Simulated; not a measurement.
# Energy profile

The step: SiH₄O₂ ([OH][SiH2][OH]) + CH₄ → CH₆OSi ([CH3][SiH2][OH]) + H₂O; bonds formed: Si1–C7, O2–H6; bonds broken: Si1–O2, H6–C7 (atoms numbered as in the saddle structure below).

```tsv
atom	x (Å)	y (Å)	z (Å)
Si1	0.4354	-0.4062	-0.5426
O2	0.7515	1.1800	0.4521
H3	-0.5873	-0.8338	-1.5298
H4	1.1142	-1.4463	0.2632
O5	1.5248	0.0802	-1.7229
H6	-0.2306	0.7736	0.7932
C7	-1.2751	-0.3062	0.8098
H8	0.7029	1.9864	-0.0748
H9	2.4001	0.3265	-1.4167
H10	-1.3184	-1.3983	0.8143
H11	-2.1594	0.0620	0.2850
H12	-1.3580	-0.0178	1.8689
```

Electronic energies by CCSD(T) at an estimated basis limit (MP2 extrapolated from triple and quadruple zeta, plus CCSD(T) − MP2 in triple zeta), on PBE0-D4/def2-TZVP structures; CH₈O₂Si, singlet; no counterpoise correction. Computed with an electronic-structure code (basis: def2-TZVPP and def2-QZVPP); correlated methods freeze the cores. Extrapolation: Hartree–Fock as exp(−7.88 √X), correlation as X^−2.97.

Question: Give the profile in eV, counted from the separated reactants. (Judge from chemistry; the value comes from the calculation.)

Answer: The calculation gives:
| point | eV |
| --- | --- |
| separated: SiH₄O₂ (linked as [OH][SiH2][OH]; Si1, O2, H3, H4, O5, H8, H9; singlet) + CH₄ (H6, C7, H10, H11, H12; singlet) | 0.000 |
| start structure | -0.043 |
| saddle | 3.048 |
| end structure | 0.903 |
| separated: CH₆OSi (linked as [CH3][SiH2][OH]; Si1, H3, H4, O5, C7, H9, H10, H11, H12; singlet) + H₂O (O2, H6, H8; singlet) | 1.169 |

T1 diagnostic: at most 0.012.

For scale, one of the runs: CCSD(T)/def2-TZVPP, 247 basis functions, launched by `dft run in.yaml --threads 4 --pin off --events-out ev --progress --plain --max-ram 9574MiB`. The run took 2.5 min on 4 CPU threads of an Intel Xeon (shared host), with 5.2 GiB of host memory at its peak.
